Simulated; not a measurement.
trans-[VBr2(acac)2]- (C10H14Br2O4V⁻). Total charge -1; triplet. Geometry PBE-D4/def2-SVP; atoms count from 1.

```xyz
31

V     0.003   -0.007    0.003
Br    2.423   -0.489    0.542
Br   -2.417    0.474   -0.536
O    -0.200   -1.846   -0.720
C    -0.110   -2.228   -1.935
C    -0.392   -3.699   -2.171
C     0.227   -1.393   -3.026
C     0.530   -0.017   -2.899
C     0.897    0.791   -4.128
O     0.529    0.636   -1.801
H    -0.303   -3.991   -3.235
H     0.311   -4.306   -1.564
H    -1.414   -3.936   -1.809
H     0.278   -1.844   -4.028
H     0.912    0.186   -5.055
H     1.892    1.258   -3.976
H     0.169    1.621   -4.245
O     0.209    1.834    0.719
C     0.118    2.222    1.932
C     0.410    3.693    2.161
C    -0.230    1.395    3.026
C    -0.536    0.019    2.904
C    -0.918   -0.779    4.135
O    -0.526   -0.641    1.811
H     0.296    3.997    3.219
H     1.445    3.913    1.826
H    -0.267    4.302    1.527
H    -0.286    1.852    4.024
H    -0.929   -0.169    5.059
H    -0.203   -1.619    4.259
H    -1.919   -1.232    3.981
```

Single mean-field runs in def2-TZVP are fitted with def2-universal-jkfit.

(1) Estimate the Mulliken populations of the heavy atoms from the PBE0/def2-TZVP orbitals of the program.

(2) Where does the spin sit?

(3) And the Mayer bond orders between heavy atoms (over 0.3)?

Results:

(1) 
| atom | charge (e) | spin (α − β) | d electrons |
| --- | --- | --- | --- |
| V1 | 0.63 | 2.10 | 3.31 |
| Br2 | -0.58 | -0.02 | – |
| Br3 | -0.58 | -0.02 | – |
| O4 | -0.37 | -0.03 | – |
| C5 | 0.49 | 0.02 | – |
| C6 | -0.40 | 0.00 | – |
| C7 | -0.52 | -0.01 | – |
| C8 | 0.49 | 0.02 | – |
| C9 | -0.40 | 0.00 | – |
| O10 | -0.37 | -0.04 | – |
| O18 | -0.37 | -0.04 | – |
| C19 | 0.49 | 0.02 | – |
| C20 | -0.40 | 0.00 | – |
| C21 | -0.52 | -0.01 | – |
| C22 | 0.49 | 0.02 | – |
| C23 | -0.40 | 0.00 | – |
| O24 | -0.37 | -0.03 | – |
Mulliken values depend strongly on the basis.

(2) Summed by element: V 2.10, Br -0.04, O -0.14, C 0.07, H 0.01, of 2 unpaired in all. Largest on single atoms: V1 2.10, O18 -0.04, O10 -0.04.

(3) V1–Br2 0.75 (2.53 Å); V1–Br3 0.75 (2.53 Å); V1–O4 0.58 (1.99 Å); V1–O10 0.58 (1.99 Å); V1–O18 0.58 (1.99 Å); V1–O24 0.58 (1.99 Å); O4–C5 1.41 (1.28 Å); C5–C6 0.96 (1.52 Å); C5–C7 1.37 (1.41 Å); C7–C8 1.37 (1.41 Å); C8–C9 0.96 (1.52 Å); C8–O10 1.42 (1.28 Å); O18–C19 1.41 (1.28 Å); C19–C20 0.96 (1.52 Å); C19–C21 1.37 (1.41 Å); C21–C22 1.37 (1.41 Å); C22–C23 0.96 (1.52 Å); C22–O24 1.41 (1.28 Å).
